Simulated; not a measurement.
Consider the formal exchange of groups at a Te–B bond: `NB(F)[TeH]` + `C#CC` → `C#CC[TeH]` + `NBF`.

Gas-phase electronic energies from the program, PBE0-D4/def2-TZVP geometries. CCSD(T)/CBS is the MP2 limit (def2-TZVPP, def2-QZVPP) plus CCSD(T) − MP2 in def2-TZVPP, frozen cores. This one scheme is used for every species. Functionals use def2-TZVPP. B3LYP here is the variant with VWN-RPA as its local correlation; programs differ in this. def2 core potentials past Kr. For Te outer-core shells are correlated without core-valence functions, which leaves a few kJ/mol of doubt a bond. One conformer a species, not always the lowest.

Q: Is it downhill or uphill in electronic energy at CCSD(T)/CBS, and by how much? (Estimate.)

A: The calculation gave: Uphill: ΔE = +0.77 eV.

Q: What do these levels give: PBE-D4, r2SCAN-D4, B97M-V, B3LYP-D4, r2SCAN, BHLYP, LC-ωPBE, HF/def2-SVP, MP2/def2-TZVPP, MP2/def2-QZVPP, SCS-MP2/def2-QZVPP, HF/CBS(def2)? (Best estimate.)

A: The calculation gave: PBE-D4 0.80, r2SCAN-D4 0.84, B97M-V 0.82, B3LYP-D4 0.75, r2SCAN 0.84, BHLYP 0.79, LC-ωPBE 0.86, HF/def2-SVP 0.91, MP2/def2-TZVPP 0.76, MP2/def2-QZVPP 0.76, SCS-MP2/def2-QZVPP 0.73, HF/CBS(def2) 0.80 eV.

Largest T1 diagnostic among the species: 0.012.

In def2-TZVPP, CCSD(T) changes the Hartree–Fock value by −0.04 eV (the triples alone add −0.01 eV) and MP2 changes it by −0.05 eV. From BLYP to BHLYP (50 % exact exchange), in def2-TZVPP and without D4, ΔE moves by +0.07 eV.

Wall-clock times of runs on species here (6 to 8 atoms): PBE-D4/def2-TZVPP single point (4 runs), 0.45 to 2.4 s each on 2 to 4 threads; LC-wPBE/def2-TZVPP single point (3 runs), 0.75 to 2.6 s each on 2 to 4 threads; MP2/def2-QZVPP single point (2 runs), 14 to 17 s each on 2 threads; CCSD(T)/def2-QZVPP single point, 2.8 min on 2 threads. They ran on Arm Neoverse V1 or Arm Neoverse V2 (where recorded). Some hosts were shared with other jobs. The program was a development build.
